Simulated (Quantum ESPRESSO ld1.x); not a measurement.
Question: Valence configurations of Fm3+ (all share [Rn]). All-electron calculation, scalar-relativistic Kohn-Sham, BLYP, spin-unpolarised, spherical densities, point nucleus. Program: ld1.x of Quantum ESPRESSO 7.5. Order these by energy: 5f9 7s1 7p1; 5f9.5 6d1 7p0.5; 5f10 7s1; 5f11; 5f10 7p1; 5f10.5 7p0.5; 5f10 6d1.

Answer: From the lowest, in eV above it: 5f11 0.000; 5f10.5 7p0.5 9.298; 5f10 7s1 12.217; 5f10 6d1 12.677; 5f10 7p1 20.179; 5f9.5 6d1 7p0.5 24.121; 5f9 7s1 7p1 38.197. NIST lists [Rn] 5f11 as the ground configuration; this level of theory agrees among the configurations tried. The energies are those of spherical spin-averaged densities, not of single terms.

Cost: 7 timed runs behind this needed 1.5 to 1.9 s of wall time each (median 1.7 s), on one thread (processor not recorded).
